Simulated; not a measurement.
Results of a calculation; reference values are marked as such.
Ionisation of Np32+, [Kr] 4d10 4f14 5s1, to Np33+, [Kr] 4d10 4f14, under several functionals. Scalar-relativistic Kohn-Sham, spin-unpolarised, spherical densities, point nucleus; a radial shooting solver on a logarithmic mesh with Libxc functionals.

functional	E(Np32+) (hartree)	Exc (hartree)	IE (eV)	-e(HOMO) (eV)	<r> HOMO (bohr)	IE error (eV)
BLYP	-28296.2053	-445.8982	1158.9	1140.4	0.5960	-11.1
PW91	-28296.9045	-446.6160	1159.0	1140.6	0.5959	-11.0
exchange-only LDA	-28272.4136	-422.2355	1156.9	1138.7	0.5954	-13.1
HCTH/407	-28307.9254	-458.0790	1158.8	1140.8	0.5939	-11.2
LDA (Slater exchange, Perdew-Wang correlation)	-28279.9498	-429.8011	1159.2	1141.1	0.5951	-10.8
LDA (Slater exchange, VWN5 correlation)	-28279.9762	-429.8275	1159.2	1141.1	0.5951	-10.8
SOGGA	-28287.2208	-437.0093	1158.0	1139.7	0.5955	-12.0

NIST Atomic Spectra Database: 1170 eV (theoretical). Closest: LDA (Slater exchange, VWN5 correlation). The Delta-SCF values span 2.36 eV, the total energies 35.51 hartree. The highest occupied level is 5s. Spin polarisation and multiplet splitting are left out, so open shells lie too high by an amount that depends on their filling.

Beside tabulated values, note that spin-unpolarised runs miss the spin-polarisation part of the exchange energy of open shells, and scalar-relativistic runs lack spin-orbit coupling.

Timing: 14 timed runs behind this took 0.16 to 0.19 s of wall time each (median 0.18 s), on one thread (processor not recorded).
